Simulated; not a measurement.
Reaction (ligand exchange at the Si–N bond): `N[SiH]1CN1` + H–F → `F[SiH]1CN1` + NH₃

Program: an electronic-structure code. Geometries: PBE0-D4/def2-TZVP. ΔE: electronic, gas phase. CCSD(T)/CBS is the MP2 limit (def2-TZVPP, def2-QZVPP) plus CCSD(T) − MP2 in def2-TZVPP, frozen cores. This one scheme is used for every species. Each species was taken in one conformer, which may not be the lowest.

| species | CCSD(T)/CBS(def2) energy (Eh) |
| --- | --- |
| `N[SiH]1CN1` | -440.14633 |
| H–F | -100.39570 |
| `F[SiH]1CN1` | -484.06067 |
| NH₃ | -56.50880 |

Q: Work out ΔE.

A: ΔE = (-484.06067) + (-56.50880) − (-440.14633) − (-100.39570) = -0.02744 Eh = -72.0 kJ/mol.

Largest T1 diagnostic among the species: 0.012.

In def2-TZVPP, CCSD(T) changes the Hartree–Fock value by +11.4 kJ/mol (the triples alone add +1.5 kJ/mol) and MP2 changes it by +14.4 kJ/mol. Leaving LDA and LC-ωPBE aside and taking each functional with its dispersion term where it has one, the values, not all of them listed here, spread over 14.5 kJ/mol, from B97M-V to revPBE-D4. LDA lies +7.3 kJ/mol from PBE without D4. At CCSD(T), def2-SVP lies −5.5 kJ/mol from the extrapolated value and def2-TZVPP −1.9 kJ/mol.

Wall times of runs on species here (2 to 10 atoms): revPBE-D4/def2-TZVPP single point (4 runs), 0.15 to 1.7 s each; PBE0-D4/def2-TZVP vibrational analysis (4 runs), 1.2 to 80 s each. They ran on 2 threads of various AMD EPYC, Arm Neoverse and Intel Xeon processors (where recorded). Some hosts were shared, and the program was a development build.
